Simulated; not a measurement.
A short molecular-dynamics run on ScCl porphine (C₂₀H₁₂ClN₄Sc).

```yaml
crystal:
  periodic: [false, false, false]
  atoms:
    - {symbol: C, position_ang: [4.318552, 0.176795, -0.133831]}
    - {symbol: C, position_ang: [4.044642, 1.524723, -0.134244]}
    - {symbol: C, position_ang: [2.605052, 1.660968, -0.042257]}
    - {symbol: C, position_ang: [1.903839, 2.878820, -0.053262]}
    - {symbol: C, position_ang: [0.508861, 3.048961, -0.044613]}
    - {symbol: C, position_ang: [-0.178358, 4.321046, -0.138801]}
    - {symbol: C, position_ang: [-1.526300, 4.047148, -0.139016]}
    - {symbol: C, position_ang: [-1.662648, 2.607706, -0.045011]}
    - {symbol: C, position_ang: [-2.880520, 1.906554, -0.054440]}
    - {symbol: C, position_ang: [-3.050766, 0.511619, -0.044185]}
    - {symbol: C, position_ang: [-4.322828, -0.175806, -0.137608]}
    - {symbol: C, position_ang: [-4.048844, -1.523740, -0.137278]}
    - {symbol: C, position_ang: [-2.609388, -1.659848, -0.043560]}
    - {symbol: C, position_ang: [-1.908167, -2.877694, -0.052506]}
    - {symbol: C, position_ang: [-0.513234, -3.047951, -0.042044]}
    - {symbol: C, position_ang: [0.174121, -4.320118, -0.134616]}
    - {symbol: C, position_ang: [1.522054, -4.046179, -0.134431]}
    - {symbol: C, position_ang: [1.658235, -2.606641, -0.041670]}
    - {symbol: C, position_ang: [2.876120, -1.905453, -0.051234]}
    - {symbol: C, position_ang: [3.046332, -0.510496, -0.041523]}
    - {symbol: N, position_ang: [2.022934, 0.412129, 0.020604]}
    - {symbol: N, position_ang: [0.409342, -2.024566, 0.020923]}
    - {symbol: N, position_ang: [-2.027390, -0.410950, 0.019326]}
    - {symbol: N, position_ang: [-0.413797, 2.025648, 0.018583]}
    - {symbol: H, position_ang: [5.295920, -0.316123, -0.201868]}
    - {symbol: H, position_ang: [4.752181, 2.359925, -0.202734]}
    - {symbol: H, position_ang: [2.510341, 3.794635, -0.107927]}
    - {symbol: H, position_ang: [0.314564, 5.298323, -0.208173]}
    - {symbol: H, position_ang: [-2.361493, 4.754575, -0.208538]}
    - {symbol: H, position_ang: [-3.796344, 2.512987, -0.109392]}
    - {symbol: H, position_ang: [-5.300139, 0.317020, -0.206899]}
    - {symbol: H, position_ang: [-4.756161, -2.359076, -0.206259]}
    - {symbol: H, position_ang: [-2.514602, -3.793540, -0.107136]}
    - {symbol: H, position_ang: [-0.318778, -5.297441, -0.203268]}
    - {symbol: H, position_ang: [2.357337, -4.753601, -0.202933]}
    - {symbol: H, position_ang: [3.791953, -2.511961, -0.105607]}
    - {symbol: Sc, position_ang: [-0.002467, 0.000918, 0.702991]}
    - {symbol: Cl, position_ang: [-0.003856, 0.002886, 3.003937]}
basis:
  gaussian: {orbitals: "6-31G*", fitting: {mean_field: def2-universal-jkfit}}
hamiltonian: {xc: {name: PBE}}
md: {timestep: 0.5 fs, n_steps: 25, ensemble: nvt_langevin, temperature: 700, initial_velocities: maxwell_boltzmann, friction: 0.01, seed: 634}
scf: {omitted_lower_state_checks: [starts]}
```

```sh
$ dft run in.yaml --threads 2 --pin off --events-out ev --progress --plain --max-ram 22528MiB --backend cuda --devices 0, --max-vram 18GiB
```

| step | time (fs) | potential energy (eV) | kinetic (eV) | T (K) |
| --- | --- | --- | --- | --- |
| 0 | 0.0 | -60079.4421 | 3.3478 | 682 |
| 1 | 0.5 | -60079.3764 | 3.2913 | 670 |
| 2 | 1.0 | -60079.2182 | 3.1866 | 649 |
| 3 | 1.5 | -60078.9949 | 2.9842 | 608 |
| 4 | 2.0 | -60078.7440 | 2.7271 | 555 |
| 5 | 2.5 | -60078.5014 | 2.5505 | 519 |
| 6 | 3.0 | -60078.2993 | 2.3470 | 478 |
| 7 | 3.5 | -60078.1573 | 2.2344 | 455 |
| 8 | 4.0 | -60078.0718 | 2.1213 | 432 |
| 9 | 4.5 | -60078.0171 | 2.0856 | 425 |
| 10 | 5.0 | -60077.9653 | 1.9767 | 402 |
| 11 | 5.5 | -60077.8979 | 1.9169 | 390 |
| 12 | 6.0 | -60077.8032 | 1.8086 | 368 |
| 13 | 6.5 | -60077.6702 | 1.6276 | 331 |
| 14 | 7.0 | -60077.5057 | 1.5479 | 315 |
| 15 | 7.5 | -60077.3433 | 1.4072 | 286 |
| 16 | 8.0 | -60077.2296 | 1.3510 | 275 |
| 17 | 8.5 | -60077.2040 | 1.3927 | 284 |
| 18 | 9.0 | -60077.2870 | 1.4767 | 301 |
| 19 | 9.5 | -60077.4554 | 1.7318 | 353 |
| 20 | 10.0 | -60077.6316 | 1.8495 | 377 |
| 21 | 10.5 | -60077.7485 | 2.0587 | 419 |
| 22 | 11.0 | -60077.7795 | 2.1141 | 430 |
| 23 | 11.5 | -60077.7300 | 2.1259 | 433 |
| 24 | 12.0 | -60077.6250 | 2.0398 | 415 |
| 25 | 12.5 | -60077.5086 | 1.9289 | 393 |

Velocities are drawn at the set temperature; a run this short doesn't reach equilibrium. Under Langevin dynamics the printed temperature counts 3N degrees of freedom, so it starts below the set value.

The 6-31G sets use Cartesian d functions. The restricted singlet is unstable towards broken spin symmetry in Hartree–Fock (as tested in another run); at RKS PBE/6-31G* this wasn't settled.

Frames (Å, forces in eV/Å):

```xyz
38
time=0.0 fs
C     4.319    0.177   -0.134    0.104    0.008   -0.006
C     4.045    1.525   -0.134    0.099    0.033   -0.006
C     2.605    1.661   -0.042    0.127    0.199   -0.015
C     1.904    2.879   -0.053    0.045    0.067   -0.011
C     0.509    3.049   -0.045    0.133    0.194   -0.014
C    -0.178    4.321   -0.139   -0.009    0.104   -0.006
C    -1.526    4.047   -0.139   -0.033    0.099   -0.006
C    -1.663    2.608   -0.045   -0.196    0.128   -0.014
C    -2.881    1.907   -0.054   -0.069    0.045   -0.011
C    -3.051    0.512   -0.044   -0.193    0.131   -0.015
C    -4.323   -0.176   -0.138   -0.104   -0.008   -0.006
C    -4.049   -1.524   -0.137   -0.099   -0.032   -0.006
C    -2.609   -1.660   -0.044   -0.126   -0.198   -0.013
C    -1.908   -2.878   -0.053   -0.045   -0.069   -0.011
C    -0.513   -3.048   -0.042   -0.132   -0.194   -0.014
C     0.174   -4.320   -0.135    0.008   -0.104   -0.006
C     1.522   -4.046   -0.134    0.032   -0.099   -0.006
C     1.658   -2.607   -0.042    0.198   -0.127   -0.014
C     2.876   -1.905   -0.051    0.068   -0.045   -0.010
C     3.046   -0.510   -0.042    0.195   -0.133   -0.014
N     2.023    0.412    0.021   -0.175   -0.036   -0.006
N     0.409   -2.025    0.021   -0.035    0.175   -0.006
N    -2.027   -0.411    0.019    0.175    0.036   -0.006
N    -0.414    2.026    0.019    0.036   -0.175   -0.006
H     5.296   -0.316   -0.202   -0.181    0.093    0.010
H     4.752    2.360   -0.203   -0.131   -0.156    0.010
H     2.510    3.795   -0.108   -0.101   -0.152    0.008
H     0.315    5.298   -0.208   -0.093   -0.181    0.011
H    -2.361    4.755   -0.209    0.156   -0.131    0.011
H    -3.796    2.513   -0.109    0.151   -0.100    0.008
H    -5.300    0.317   -0.207    0.181   -0.092    0.010
H    -4.756   -2.359   -0.206    0.130    0.156    0.011
H    -2.515   -3.794   -0.107    0.100    0.151    0.008
H    -0.319   -5.297   -0.203    0.093    0.181    0.010
H     2.357   -4.754   -0.203   -0.156    0.131    0.010
H     3.792   -2.512   -0.106   -0.152    0.101    0.008
Sc   -0.002    0.001    0.703   -0.001    0.000   -0.261
Cl   -0.004    0.003    3.004    0.000    0.000    0.370
38
time=3.0 fs
C     4.298    0.163   -0.135   -1.133    1.241    0.271
C     4.088    1.515   -0.132   -1.099    1.304    0.357
C     2.611    1.684   -0.040    0.460   -1.238   -0.138
C     1.885    2.884   -0.063    1.548   -0.629    0.016
C     0.517    3.032   -0.048   -1.210    0.627   -0.152
C    -0.157    4.317   -0.151   -0.840   -1.278    0.261
C    -1.506    4.042   -0.132   -1.572    1.275   -0.548
C    -1.656    2.592   -0.030   -0.672    0.623   -0.389
C    -2.876    1.891   -0.064   -0.105    0.408    0.076
C    -3.073    0.485   -0.009    1.057    1.580   -0.396
C    -4.336   -0.160   -0.118    0.671   -1.577   -0.164
C    -4.083   -1.528   -0.134    1.552    0.808    0.456
C    -2.577   -1.627   -0.039   -2.785   -3.052   -0.034
C    -1.888   -2.854   -0.047   -1.958   -2.415   -0.568
C    -0.509   -3.006   -0.094    0.021   -2.116    0.296
C     0.158   -4.308   -0.143    0.684   -1.145   -0.274
C     1.529   -4.058   -0.143   -1.068   -0.650    0.328
C     1.666   -2.641   -0.054    1.126    1.070   -0.122
C     2.880   -1.899   -0.064   -0.349   -0.735    0.280
C     3.039   -0.507   -0.026   -0.437   -0.164   -0.415
N     2.012    0.408    0.008    0.231    1.033    0.169
N     0.431   -2.043   -0.016    0.187    1.615    0.094
N    -2.011   -0.442    0.037   -0.216    2.681    0.095
N    -0.436    2.017   -0.001    1.608   -0.542    0.409
H     5.208   -0.317   -0.166    2.261   -1.234   -0.116
H     4.808    2.386   -0.096   -0.647   -1.092   -0.229
H     2.536    3.758   -0.140   -0.283    0.345    0.035
H     0.316    5.269   -0.200    0.489    0.855   -0.118
H    -2.378    4.806   -0.299    1.573   -1.470    0.487
H    -3.701    2.629   -0.179   -0.152   -0.969    0.170
H    -5.236    0.385   -0.284   -0.934    0.281    0.106
H    -4.761   -2.381   -0.081   -0.016    0.064   -0.276
H    -2.525   -3.910   -0.148    1.498    2.897    0.319
H    -0.274   -5.356   -0.196    0.112    1.397    0.069
H     2.329   -4.803   -0.099   -0.006    0.153   -0.183
H     3.804   -2.492   -0.072   -0.073    0.052   -0.084
Sc   -0.016   -0.004    0.715    0.487    0.011   -0.548
Cl   -0.005    0.031    3.007   -0.008   -0.011    0.461
38
time=6.0 fs
C     4.276    0.155   -0.132    2.735   -0.227    0.318
C     4.125    1.514   -0.133   -2.993    0.236    0.474
C     2.617    1.699   -0.050    0.737   -2.039   -0.091
C     1.877    2.884   -0.076    1.970   -0.765   -0.044
C     0.515    3.021   -0.052   -1.318    0.563   -0.205
C    -0.149    4.306   -0.158    0.002    0.025    0.308
C    -1.490    4.048   -0.126   -0.252   -0.683   -0.421
C    -1.645    2.585   -0.019   -1.350    0.878   -0.648
C    -2.870    1.883   -0.079    0.337    0.221    0.294
C    -3.086    0.472    0.024    1.844    2.324   -0.810
C    -4.345   -0.156   -0.104   -0.252   -1.269   -0.594
C    -4.111   -1.532   -0.135    2.327    1.086    0.793
C    -2.560   -1.613   -0.035   -4.021   -4.667    0.004
C    -1.882   -2.847   -0.045   -0.685   -0.357   -0.711
C    -0.505   -2.979   -0.144    0.183   -3.176    0.605
C     0.146   -4.307   -0.158    2.166    0.911   -0.318
C     1.534   -4.074   -0.148   -1.878   -0.558    0.510
C     1.688   -2.667   -0.059    0.665    1.408   -0.331
C     2.875   -1.897   -0.079    0.260   -1.134    0.607
C     3.031   -0.510   -0.009   -1.033    0.126   -0.763
N     2.002    0.410    0.000    0.637    1.381    0.260
N     0.455   -2.062   -0.051    0.250    2.607    0.225
N    -1.995   -0.460    0.054   -0.703    4.226    0.199
N    -0.448    2.003   -0.014    2.552   -0.521    0.674
H     5.264   -0.385   -0.143   -0.879    0.419   -0.034
H     4.817    2.347   -0.021    0.255   -0.139   -0.330
H     2.533    3.745   -0.186   -0.309    0.586    0.077
H     0.336    5.296   -0.205   -0.064   -0.447   -0.088
H    -2.276    4.756   -0.359   -0.392    0.154    0.298
H    -3.631    2.662   -0.240   -0.790   -0.955    0.218
H    -5.228    0.442   -0.366   -0.113   -0.371    0.498
H    -4.782   -2.378    0.024   -0.015    0.014   -0.491
H    -2.432   -3.810   -0.167    0.045    0.823    0.204
H    -0.219   -5.312   -0.194   -0.946   -0.532   -0.035
H     2.304   -4.821   -0.018    0.346   -0.200   -0.268
H     3.813   -2.477   -0.045   -0.193    0.129   -0.172
Sc   -0.026   -0.009    0.726    0.890   -0.061   -0.746
Cl   -0.004    0.058    3.010   -0.012   -0.018    0.534
38
time=9.0 fs
C     4.271    0.146   -0.123    3.181   -0.445    0.372
C     4.136    1.514   -0.130   -3.620   -0.942    0.337
C     2.621    1.703   -0.067    1.064   -1.794    0.075
C     1.884    2.885   -0.082    1.020   -0.099   -0.195
C     0.497    3.013   -0.056    0.365    0.132   -0.201
C    -0.139    4.290   -0.160   -0.305    0.793    0.235
C    -1.488    4.050   -0.117    0.982   -1.922   -0.173
C    -1.650    2.582   -0.013   -0.886    1.044   -0.787
C    -2.863    1.875   -0.092   -0.281    0.625    0.414
C    -3.082    0.480    0.051    1.431    1.406   -1.222
C    -4.356   -0.163   -0.100   -0.020    0.028   -0.757
C    -4.126   -1.527   -0.133    2.032   -0.015    1.151
C    -2.563   -1.625   -0.032   -3.570   -3.009    0.244
C    -1.876   -2.840   -0.044    1.983    3.805   -0.339
C    -0.502   -2.974   -0.189    0.956   -2.568    0.984
C     0.150   -4.299   -0.174    1.280    0.343   -0.409
C     1.522   -4.093   -0.143   -0.820   -0.237    0.557
C     1.719   -2.681   -0.069   -0.766    0.896   -0.461
C     2.873   -1.906   -0.095    0.981   -0.356    0.891
C     3.022   -0.508   -0.002   -1.294    0.083   -1.001
N     1.996    0.427   -0.011    0.784    0.861    0.274
N     0.480   -2.071   -0.084   -0.132    2.717    0.253
N    -1.981   -0.456    0.069   -1.828    3.178    0.120
N    -0.448    1.995   -0.025    2.030   -0.474    0.857
H     5.263   -0.443   -0.128   -1.410    0.930   -0.016
H     4.833    2.298    0.026    0.863    0.719   -0.263
H     2.498    3.790   -0.216   -0.376    0.012    0.183
H     0.355    5.288   -0.238   -0.226   -0.841   -0.005
H    -2.225    4.728   -0.406   -1.651    1.267   -0.035
H    -3.646    2.646   -0.267   -0.479   -1.103    0.291
H    -5.231    0.461   -0.417    0.343   -0.776    0.792
H    -4.825   -2.369    0.104    0.560    0.565   -0.819
H    -2.352   -3.695   -0.190   -2.747   -3.983   -0.446
H    -0.247   -5.296   -0.202   -0.800   -0.426   -0.026
H     2.292   -4.833    0.029    0.248   -0.303   -0.312
H     3.823   -2.455   -0.017   -0.071   -0.008   -0.251
Sc   -0.034   -0.016    0.733    1.186   -0.078   -0.882
Cl   -0.005    0.085    3.014   -0.009   -0.023    0.569
38
time=12.5 fs
C     4.286    0.134   -0.101   -1.404    1.449    0.301
C     4.127    1.509   -0.124   -1.182   -0.067    0.540
C     2.634    1.696   -0.086    0.974   -0.640    0.187
C     1.901    2.884   -0.098   -0.715   -0.241   -0.045
C     0.480    2.997   -0.063    2.102   -0.007   -0.250
C    -0.132    4.272   -0.163   -1.433   -0.019    0.270
C    -1.493    4.038   -0.106   -1.093    0.632   -1.269
C    -1.677    2.590   -0.006    1.036    0.744   -0.865
C    -2.860    1.875   -0.096   -1.339    0.601    0.534
C    -3.058    0.504    0.064    0.486   -0.916   -1.436
C    -4.374   -0.185   -0.110    3.031    0.866    0.216
C    -4.134   -1.515   -0.116    2.799   -0.583    0.896
C    -2.594   -1.669   -0.026   -2.127    1.966    0.641
C    -1.861   -2.807   -0.044   -1.211   -4.279   -1.588
C    -0.494   -2.999   -0.235    1.646   -0.264    1.366
C     0.168   -4.284   -0.200   -1.639   -2.437   -0.373
C     1.504   -4.112   -0.127    1.544   -0.064    0.400
C     1.750   -2.698   -0.084   -2.318    0.574   -0.407
C     2.873   -1.917   -0.109    1.452    0.719    0.963
C     3.002   -0.504   -0.010   -0.594    0.118   -0.995
N     2.000    0.451   -0.025    0.314   -0.030    0.231
N     0.506   -2.069   -0.112   -0.783    1.696    0.106
N    -1.966   -0.429    0.090   -3.591    0.402   -0.254
N    -0.433    1.987   -0.036   -0.097   -0.485    1.014
H     5.121   -0.475   -0.110    2.277   -0.917   -0.019
H     4.894    2.309    0.035   -0.659   -0.629   -0.516
H     2.409    3.841   -0.203    0.344    0.057    0.081
H     0.362    5.223   -0.277    0.283    0.352   -0.050
H    -2.290    4.771   -0.467    0.802   -0.897    0.990
H    -3.743    2.530   -0.237    0.069   -0.484    0.200
H    -5.199    0.412   -0.378   -1.576    0.485    0.128
H    -4.809   -2.321    0.130   -0.319   -0.488   -0.639
H    -2.449   -3.823   -0.226    0.909    2.007    0.577
H    -0.337   -5.302   -0.209    0.392    1.237   -0.028
H     2.285   -4.855    0.033   -0.065   -0.192   -0.294
H     3.829   -2.429   -0.012    0.266   -0.235   -0.227
Sc   -0.039   -0.024    0.741    1.416   -0.002   -0.945
Cl   -0.009    0.116    3.022    0.005   -0.029    0.559
```

Hardware: 2 threads of AMD EPYC 7R13 on a shared host and a share (18 GiB) of an NVIDIA H100 80GB HBM3. Wall time 89 s, peak host memory 0.9 GiB.
